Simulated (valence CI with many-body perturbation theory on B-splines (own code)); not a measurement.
# E1 line list for Lv84+

Method: valence CI with perturbative core correlation (CI+MBPT): four valence electrons over a frozen Dirac-Fock core [Ar] 3d10, a basis of 11 s, 11 p, 10 d, 8 f, 5 g, 2 h functions for each j, with the one-electron correlation potential Σ1, the two-electron term Σ2, the three-electron term Σ3, Breit, model QED; selected CI, second order for the rest, scaled by the run's own slope (own B-spline code, finite nucleus).

No measured spectrum was set against this ion. As an estimate, large intervals hold to a few tenths of a per cent, small ones and those within an open d or f shell to about a per cent. Among the levels kept, up to 450 cm⁻¹ of a level comes from second order outside the variational space, and about a tenth of that is noise between levels of different J, which matters for small intervals. The list stops below the first excitations out of the core. The start configuration was taken from a lighter ion of the sequence.

Lines 151 to 200 of 600 in falling wavelength, among levels below 3405.2 eV, chosen from the strongest by gf and those to the six lowest levels. Wavelengths and rates use the calculated energies. Electric multipoles are in the length gauge with retardation, E1 and E2 with the static RPA response of the core. Weak lines are less certain than strong ones. Lines between different terms over intervals too small for the method are left out, as are lines whose strength nearly cancels. Where a level lies close to another of its J and parity, the split of strength between their lines is uncertain. The highest levels of a list are the least certain.

Levels are named by their leading jj configuration (3d3/2^4 stands for four electrons in 3d with j = 3/2), which in mixed levels can hold well under half, so a name can repeat and another be missing. Letters in brackets count levels of one name in rising energy.

```
λ vac (nm)                           Upper                           Lower   A (s⁻¹)  S (a.u.) with core polarisation  S without
     4.578      (4s 4p1/2 4d3/2 4d5/2) J=3  (4s 4p1/2 4p3/2 4d5/2) J=4 [c]  1.90e+10                         6.30e-03   6.57e-03
     4.575       (4p1/2^2 4p3/2 4d5/2) J=3  (4s 4p1/2 4p3/2 4d5/2) J=2 [a]  6.68e+09                         2.21e-03   2.31e-03
     4.562      (4s 4p1/2 4d3/2^2) J=2 [a]  (4s 4p1/2 4p3/2 4d3/2) J=1 [c]  1.01e+10                         2.36e-03   2.45e-03
     4.534      (4s 4p1/2 4d3/2 4d5/2) J=2  (4s 4p1/2 4p3/2 4d5/2) J=1 [b]  1.72e+10                         3.96e-03   4.13e-03
     4.532      (4s 4p1/2 4d3/2 4d5/2) J=4  (4s 4p1/2 4p3/2 4d5/2) J=4 [c]  1.52e+10                         6.27e-03   6.52e-03
     4.510      (4s 4p1/2 4d3/2 4d5/2) J=3  (4s 4p1/2 4p3/2 4d5/2) J=3 [c]  6.38e+09                         2.02e-03   2.10e-03
     4.466      (4s 4p1/2 4d3/2 4d5/2) J=4  (4s 4p1/2 4p3/2 4d5/2) J=3 [c]  4.21e+09                         1.67e-03   1.75e-03
     4.452      (4s 4p1/2 4d3/2^2) J=2 [a]  (4s 4p1/2 4p3/2 4d3/2) J=3 [b]  4.17e+10                         9.07e-03   9.45e-03
     4.438  (4s 4p1/2 4p3/2 4d3/2) J=1 [a]          (4s 4p1/2 4p3/2^2) J=0  2.90e+10                         3.75e-03   3.90e-03
     4.437      (4s 4p1/2 4d3/2 4d5/2) J=2  (4s 4p1/2 4p3/2 4d5/2) J=3 [c]  1.80e+10                         3.88e-03   4.03e-03
     4.380      (4s 4p1/2 4d3/2^2) J=2 [a]  (4s 4p1/2 4p3/2 4d3/2) J=2 [b]  2.72e+10                         5.65e-03   5.90e-03
     4.363          (4s 4p1/2 4d3/2^2) J=0  (4s 4p1/2 4p3/2 4d3/2) J=1 [d]  6.78e+10                         2.78e-03   2.89e-03
     4.353      (4s 4p1/2 4d3/2 4d5/2) J=4  (4s 4p1/2 4p3/2 4d5/2) J=4 [b]  9.84e+09                         3.61e-03   3.76e-03
     4.304          (4s 4p1/2^2 4d3/2) J=1          (4s 4p1/2^2 4p3/2) J=1  7.90e+10                         9.33e-03   9.70e-03
     4.288  (4s 4p1/2 4p3/2 4d3/2) J=2 [a]          (4s 4p1/2 4p3/2^2) J=3  6.39e+10                         1.24e-02   1.30e-02
     4.282      (4s 4p1/2 4d3/2 4d5/2) J=4  (4s 4p1/2 4p3/2 4d5/2) J=3 [b]  9.57e+09                         3.34e-03   3.47e-03
     4.273          (4s 4p1/2 4d3/2^2) J=3  (4s 4p1/2 4p3/2 4d3/2) J=3 [c]  9.80e+09                         2.64e-03   2.76e-03
     4.255      (4s 4p1/2 4d3/2 4d5/2) J=2  (4s 4p1/2 4p3/2 4d5/2) J=3 [b]  2.44e+10                         4.64e-03   4.84e-03
     4.255          (4s 4p1/2 4d3/2^2) J=3  (4s 4p1/2 4p3/2 4d3/2) J=2 [c]  2.00e+10                         5.31e-03   5.53e-03
     4.242      (4s 4p1/2 4d3/2^2) J=1 [b]  (4s 4p1/2 4p3/2 4d3/2) J=0 [b]  4.40e+10                         4.97e-03   5.17e-03
     4.229      (4s 4p1/2 4d3/2^2) J=1 [a]  (4s 4p1/2 4p3/2 4d3/2) J=2 [d]  2.39e+10                         2.67e-03   2.79e-03
     4.207  (4s 4p1/2 4p3/2 4d3/2) J=3 [a]          (4s 4p1/2 4p3/2^2) J=3  2.76e+10                         7.11e-03   7.38e-03
     4.198      (4s 4p1/2 4d3/2^2) J=1 [b]  (4s 4p1/2 4p3/2 4d3/2) J=2 [d]  5.05e+10                         5.53e-03   5.76e-03
     4.186          (4s 4p1/2^2 4d3/2) J=2          (4s 4p1/2^2 4p3/2) J=1  1.71e+10                         3.10e-03   3.24e-03
     4.173          (4s 4p1/2 4d3/2^2) J=3  (4s 4p1/2 4p3/2 4d3/2) J=3 [b]  2.24e+10                         5.61e-03   5.82e-03
     4.170      (4s 4p1/2 4d3/2^2) J=1 [b]  (4s 4p1/2 4p3/2 4d3/2) J=1 [d]  1.13e+10                         1.22e-03   1.26e-03
     4.168       (4p1/2^2 4p3/2 4d3/2) J=1           (4p1/2^2 4p3/2^2) J=0  4.13e+10                         4.43e-03   4.60e-03
     4.157  (4s 4p1/2 4p3/2 4d3/2) J=2 [b]      (4s 4p1/2 4p3/2^2) J=2 [b]  7.41e+10                         1.31e-02   1.37e-02
     4.150  (4s 4p1/2 4p3/2 4d3/2) J=2 [b]      (4s 4p1/2 4p3/2^2) J=1 [a]  2.11e+10                         3.72e-03   3.87e-03
     4.110          (4s 4p1/2 4d3/2^2) J=3  (4s 4p1/2 4p3/2 4d3/2) J=2 [b]  3.86e+10                         9.27e-03   9.66e-03
     4.110       (4p1/2^2 4p3/2 4d3/2) J=2           (4p1/2^2 4p3/2^2) J=2  8.32e+10                         1.43e-02   1.48e-02
     4.105  (4s 4p1/2 4p3/2 4d3/2) J=1 [b]      (4s 4p1/2 4p3/2^2) J=1 [b]  1.32e+10                         1.36e-03   1.41e-03
     4.098      (4s 4p1/2 4d3/2^2) J=2 [b]  (4s 4p1/2 4p3/2 4d3/2) J=1 [d]  1.78e+10                         3.03e-03   3.15e-03
     4.081          (4s^2 4p1/2 4d3/2) J=2          (4s^2 4p1/2 4p3/2) J=2  7.40e+10                         1.24e-02   1.29e-02
     4.067      (4s 4p1/2 4d3/2 4d5/2) J=3  (4s 4p1/2 4p3/2 4d5/2) J=2 [a]  1.79e+10                         4.16e-03   4.33e-03
     4.061  (4s 4p1/2 4p3/2 4d3/2) J=2 [c]      (4s 4p1/2 4p3/2^2) J=1 [b]  2.96e+10                         4.89e-03   5.09e-03
     4.048  (4s 4p1/2 4p3/2 4d3/2) J=1 [a]      (4s 4p1/2 4p3/2^2) J=2 [a]  6.15e+10                         6.04e-03   6.27e-03
     4.047  (4s 4p1/2 4p3/2 4d3/2) J=1 [c]      (4s 4p1/2 4p3/2^2) J=1 [b]  5.83e+10                         5.73e-03   5.95e-03
     4.035  (4s 4p1/2 4p3/2 4d3/2) J=2 [a]      (4s 4p1/2 4p3/2^2) J=2 [a]  1.95e+10                         3.16e-03   3.27e-03
     4.022      (4s 4p1/2 4d3/2 4d5/2) J=4      (4s 4p1/2 4p3/2 4d5/2) J=5  3.23e+10                         9.32e-03   9.72e-03
     4.005  (4s 4p1/2 4p3/2 4d3/2) J=1 [c]      (4s 4p1/2 4p3/2^2) J=2 [b]  4.94e+10                         4.70e-03   4.87e-03
     4.003  (4s 4p1/2 4p3/2 4d3/2) J=3 [c]      (4s 4p1/2 4p3/2^2) J=2 [b]  1.40e+10                         3.11e-03   3.24e-03
     3.990          (4s^2 4p1/2 4d3/2) J=2          (4s^2 4p1/2 4p3/2) J=1  4.81e+09                         7.54e-04   7.80e-04
     3.984      (4s 4p1/2 4p3/2 4d3/2) J=4          (4s 4p1/2 4p3/2^2) J=3  2.53e+10                         7.11e-03   7.41e-03
     3.963  (4s 4p1/2 4p3/2 4d3/2) J=3 [a]      (4s 4p1/2 4p3/2^2) J=2 [a]  5.04e+09                         1.08e-03   1.13e-03
     3.959          (4s 4p1/2^2 4d3/2) J=1          (4s 4p1/2^2 4p3/2) J=2  2.30e+10                         2.11e-03   2.20e-03
     3.956          (4s 4p1/2^2 4f5/2) J=2          (4s 4p1/2^2 4d5/2) J=2  2.84e+10                         4.34e-03   4.50e-03
     3.956       (4p1/2^2 4p3/2 4d3/2) J=1           (4p1/2^2 4p3/2^2) J=2  1.02e+11                         9.35e-03   9.72e-03
     3.947      (4s 4p1/2 4d3/2 4d5/2) J=1  (4s 4p1/2 4p3/2 4d5/2) J=2 [a]  4.35e+10                         3.96e-03   4.12e-03
     3.944          (4s^2 4p3/2 4f5/2) J=1          (4s^2 4p3/2 4d5/2) J=1  2.10e+10                         1.91e-03   1.97e-03
```

The run behind this needed 2.3 min on one thread of AMD EPYC 7R43 (Zen 3). The host was shared with other jobs.
